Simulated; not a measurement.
Results of a calculation; reference values are marked as such.
The neptunium ion Np+, configuration [Rn] 5f3 6d1 7s1 7p1 (not the ground configuration). Code: a radial shooting solver on a logarithmic mesh with Libxc functionals. Model: Dirac Kohn-Sham, PBE, spin-unpolarised, spherical densities, point nucleus; open shells fill j = l - 1/2 first.

Unscreened Slater integrals over Kohn-Sham orbitals (hartree). Large and small components are both included. Empty in this configuration: 5f7/2.

integral,value
"F0(7p1/2,7p1/2)",0.21337
"F0(7p1/2,6d3/2)",0.24988
"G1(7p1/2,6d3/2)",0.073613
"F0(7p1/2,7s1/2)",0.23115
"G1(7p1/2,7s1/2)",0.15069
"F0(7p1/2,5f5/2)",0.27165
"G2(7p1/2,5f5/2)",0.014096
"F0(7p1/2,5f7/2)",0.27113
"G4(7p1/2,5f7/2)",0.013225
"F0(6d3/2,6d3/2)",0.34820
"F2(6d3/2,6d3/2)",0.18397
"F0(6d3/2,7s1/2)",0.28719
"G2(6d3/2,7s1/2)",0.10079
"F0(6d3/2,5f5/2)",0.42698
"F2(6d3/2,5f5/2)",0.14809
"G1(6d3/2,5f5/2)",0.090164
"G3(6d3/2,5f5/2)",0.067212
"F0(6d3/2,5f7/2)",0.42524
"F2(6d3/2,5f7/2)",0.15065
"G3(6d3/2,5f7/2)",0.070615
"G5(6d3/2,5f7/2)",0.052913
"F0(7s1/2,7s1/2)",0.25666
"F0(7s1/2,5f5/2)",0.32182
"G3(7s1/2,5f5/2)",0.021141
"F0(7s1/2,5f7/2)",0.32102
"G3(7s1/2,5f7/2)",0.022242
"F0(5f5/2,5f5/2)",0.69848
"F2(5f5/2,5f5/2)",0.34618
"F4(5f5/2,5f5/2)",0.22515
"F0(5f5/2,5f7/2)",0.69007
"F2(5f5/2,5f7/2)",0.34160
"F4(5f5/2,5f7/2)",0.22201
"G2(5f5/2,5f7/2)",0.34122
"G4(5f5/2,5f7/2)",0.22181
"G6(5f5/2,5f7/2)",0.16241
"F0(5f7/2,5f7/2)",0.68195
"F2(5f7/2,5f7/2)",0.33738
"F4(5f7/2,5f7/2)",0.21916
"F6(5f7/2,5f7/2)",0.16042

Time and hardware: the calculation behind this took 0.32 s (wall time) on one thread (processor not recorded).
